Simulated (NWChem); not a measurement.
Molecule: BNH6; SMILES of its parts B.N

```xyz
8

B      0.0000     0.0000     0.9258
H      1.1609     0.2125     1.2515
H     -0.7645     0.8992     1.2515
H     -0.3965    -1.1116     1.2515
N      0.0000     0.0000    -0.7099
H      0.6142    -0.7264    -1.0797
H      0.3220     0.8951    -1.0797
H     -0.9362    -0.1687    -1.0797
```
Atoms are numbered in this order, from 1.

Computed with NWChem. Pople sets run with spherical d functions. Coordinates come from a PBE0/def2-SVP optimisation. Core excitations by TDA in a window of 1s orbitals, non-relativistic and unshifted: absolute energies depend strongly on the exact-exchange share.

```json
[
 {"level": "N K edge, PBE/def2-TZVP", "first 1s excitation (eV)": "382.2", "dipole oscillator strength of the first": "0.0038", "first state with f > 0.002 (eV)": "382.2", "dipole oscillator strength of that state": "0.0038", "relative time": "1"},
 {"level": "N K edge, BHandHLYP/def2-TZVP", "first 1s excitation (eV)": "400.8", "dipole oscillator strength of the first": "0.0117", "first state with f > 0.002 (eV)": "400.8", "dipole oscillator strength of that state": "0.0117", "relative time": "4"},
 {"level": "B K edge, BHandHLYP/cc-pVTZ", "first 1s excitation (eV)": "188.3", "dipole oscillator strength of the first": "0.0168", "first state with f > 0.002 (eV)": "188.3", "dipole oscillator strength of that state": "0.0168", "relative time": "10"},
 {"level": "B K edge, PBE0/6-311G**", "first 1s excitation (eV)": "181.2", "dipole oscillator strength of the first": "0.0065", "first state with f > 0.002 (eV)": "181.2", "dipole oscillator strength of that state": "0.0065", "relative time": "1"}
]
```

Relative times are rough (shared machine, one core).
